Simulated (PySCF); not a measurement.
**Pauling's electronegativity from computed bond energies: partners of F**

PBE0 in PySCF with def2-SVP on every atom (core potentials on Rb, Cs, At), for the lowest determinant that a PBE0 search found; no spin–orbit coupling. De of F2 is 1.57 eV.

```csv
B,De(B₂) (eV),De(FB) (eV)
Rb,0.45,4.33
Cs,0.40,4.63
At,1.70,2.53
```

With Δ = De(FB) − [De(F₂) + De(B₂)]/2, give Δ and the electronegativity difference √(Δ/eV).



| B | Δ (eV) | √Δ |
| --- | --- | --- |
| Rb | 3.32 | 1.82 |
| Cs | 3.65 | 1.91 |
| At | 0.90 | 0.95 |

The rule was made for single bonds and measured bond energies; here it is fed with computed well depths. With the arithmetic mean Δ turns negative when the two homonuclear bonds differ much, as for alkali hydrides.

Closed-shell solutions of metal pairs were not tested for spin polarisation, which can lower them a little. Weak bonds: Cs2, Rb2. Basis-set superposition, not corrected here, can be much of De in a small basis, most of all at correlated wavefunction levels. Functionals without a dispersion term scatter widely for such bonds, and LDA overbinds them. Spin–orbit coupling is left out, which matters for elements this heavy, above all for dissociation energies.
